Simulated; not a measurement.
## Four-centre ligand exchange

Start structure (ZnGeH6S2, singlet), relaxed at PBE0-D4/def2-TZVP:

Ge1  (1.454, 0.785, -1.075)
H2  (0.585, 0.532, -2.310)
H3  (-2.580, 0.149, -0.964)
S4  (-2.250, 0.990, 0.032)
Zn5  (-1.099, -0.530, 1.075)
S6  (-0.113, -2.068, 2.239)
H7  (2.936, 0.555, -1.407)
H8  (1.236, 2.198, -0.530)
H9  (1.058, -0.235, 0.019)
H10  (-1.229, -2.377, 2.922)
(Å)

The step: ZnH₂S₂ ([SH][Zn][SH]) + GeH₄ → ZnGeH₄S₂ ([SH][Zn][S][GeH3]) + H₂; bonds formed: Ge1–S4, H2–H3; bonds broken: Ge1–H2, H3–S4. Basis: def2-TZVPP and def2-QZVPP; cores frozen in the correlated methods. The 3s and 3p shells of Cu and Zn are frozen; filled d shells are correlated. The def2 sets are not built for correlating such inner shells, so the correlated values are less sure here. Extrapolation: Hartree–Fock as exp(−7.88 √X), correlation as X^−2.97. Energies below are by CCSD(T) at an estimated basis limit (MP2 extrapolated from triple and quadruple zeta, plus CCSD(T) − MP2 in triple zeta).

(1) What are the electronic barrier and the energy of the step, from the start structure to the end structure? (Judge from chemistry; the value comes from the calculation.)

T1 diagnostic: at most 0.016.

Results:

(1) By the calculation: Barrier 2.454 eV; step energy -0.249 eV (downhill); reverse barrier, their difference, 2.703 eV. Barrier and step energy count from the start structure, the reverse barrier from the end structure.

The saddle point: One imaginary mode of 1395i cm⁻¹.
```json
{"pair": "Ge1–S4", "start (Å)": "3.87", "saddle (Å)": "2.69", "end (Å)": "2.23"}
{"pair": "H2–H3", "start (Å)": "3.46", "saddle (Å)": "0.98", "end (Å)": "0.75"}
{"pair": "Ge1–H2", "start (Å)": "1.53", "saddle (Å)": "1.82", "end (Å)": "3.77"}
{"pair": "H3–S4", "start (Å)": "1.34", "saddle (Å)": "1.68", "end (Å)": "3.62"}
```

Zero-point energy (harmonic, PBE0-D4): ZPE is 1.321 eV at the start and 1.254 eV at the saddle, so the barrier goes from 2.454 to 2.387 eV.

Labels in which every atom is bracketed show which atoms are joined, not bond orders.

For scale, one of the runs: CCSD(T)/def2-TZVPP, 280 basis functions, launched by `dft run in.yaml --threads 8 --pin off --events-out ev --progress --plain --max-ram 19148MiB`. Time: 6.3 min of wall clock on 8 CPU threads of an Arm Neoverse N1; the host was shared. Peak host memory: 7.4 GiB.
